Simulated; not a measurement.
Bh6+, configuration [Rn] 5f14 6f1 (not the ground configuration).

Calculated with a radial shooting solver on a logarithmic mesh with Libxc functionals: scalar-relativistic Kohn-Sham, PBEsol, spin-unpolarised, spherical densities, finite nucleus; Fermi nuclear charge, rms radius 5.97 fm (estimated from 0.836 A^(1/3) + 0.57 fm).

Energy parts (Ry):
total: -82923.9402
kinetic: 105748.0203
electron-nucleus: -216872.4835
Hartree: 29427.3444
exchange-correlation: -1226.8214

Orbitals (lengths in bohr, moments of r in powers of bohr; r(max) is where P^2 peaks):
orbital  occ.  eigenvalue (Ry)       <r^4>    r(max)
1s          2        -12486.57   8.315e-08  0.005942
2s          2        -2490.390  0.00001045   0.03749
2p          6        -1931.873  0.00001161   0.03390
3s          2        -662.4774   0.0003692    0.1077
3p          6        -512.3369   0.0005121    0.1147
3d         10        -411.9304   0.0004076   0.09467
4s          2        -187.8265    0.006976    0.2386
4p          6        -139.1300     0.01077    0.2633
4d         10        -100.8811     0.01312    0.2658
4f         14        -63.99723     0.01239    0.2250
5s          2        -50.26003      0.1055    0.4788
5p          6        -34.27347      0.1871    0.5429
5d         10        -20.68350      0.3362    0.6001
5f         14         -8.20804       1.057    0.6852
6s          2        -12.68173       2.025    0.9721
6p          6         -8.57054       4.632     1.172
6f          1         -2.73806       87.02     2.359

The highest occupied level is 6f at -37.253 eV. Summed over all electrons, <r^2> = 42.55 bohr^2, which gives a Langevin (diamagnetic) susceptibility term of -33.7 x 10^-6 cm^3/mol. The density falls to 0.001 e/bohr^3 at r = 3.73 bohr. The electron density at the nucleus is 2.563e+07 e/bohr^3 (large components only).

Time and hardware: the run behind this took 0.2 s of wall time on one thread (processor not recorded).
